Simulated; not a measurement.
Values are calculated unless marked as measured or tabulated.
At4+, 81 electrons, occupied as [Hg] 6p1 (the NIST ground configuration).

Level of theory: scalar-relativistic Kohn-Sham, BLYP, spin-polarised, spherical densities, point nucleus; open shells are filled with parallel spins first (spin-orbit coupling, left out, can overturn this in heavy ions) (a radial shooting solver on a logarithmic mesh with Libxc functionals).

Energy parts (Ry):
part                        energy
total                  -45731.2362
kinetic                 52286.1039
electron-nucleus      -114374.6488
Hartree                 17179.1877
exchange-correlation     -821.8790

Orbitals (lengths in bohr, moments of r in powers of bohr):
orbital  occ.  eigenvalue (Ry)      <r>       <r^4>
1s up       1        -7055.597  0.01527   2.946e-07
1s down     1        -7055.595  0.01527   2.946e-07
2s up       1        -1281.653  0.06427  0.00004188
2s down     1        -1281.653  0.06427  0.00004188
2p up       3        -1090.136  0.05882  0.00003568
2p down     3        -1090.134  0.05882  0.00003568
3s up       1        -315.0436   0.1659    0.001493
3s down     1        -315.0423   0.1659    0.001493
3p up       3        -260.7341   0.1685    0.001698
3p down     3        -260.7327   0.1685    0.001698
3d up       5        -207.9769   0.1528    0.001304
3d down     5        -207.9757   0.1528    0.001304
4s up       1        -76.55584   0.3632     0.03180
4s down     1        -76.55376   0.3632     0.03180
4p up       3        -58.77690   0.3884     0.04310
4p down     3        -58.77470   0.3884     0.04310
4d up       5        -39.01582   0.4064     0.05655
4d down     5        -39.01337   0.4064     0.05654
4f up       7        -17.39561   0.4177     0.08076
4f down     7        -17.39288   0.4176     0.08073
5s up       1        -16.79667   0.7877      0.6854
5s down     1        -16.79075   0.7877      0.6849
5p up       3        -11.66163   0.8936       1.176
5p down     3        -11.65536   0.8932       1.173
5d up       5         -5.96210    1.111       3.137
5d down     5         -5.94841    1.107       3.087
6s up       1         -4.27798    1.816       19.09
6s down     1         -4.22133    1.811       19.02
6p up       1         -3.12334    2.177       39.74
6p down     0         -3.06065    2.184       40.64

The highest occupied level is 6p up at -42.495 eV. The density falls to 0.001 e/bohr^3 at r = 3.48 bohr.

The calculation behind this took 0.31 s (wall time) on one thread (processor not recorded).
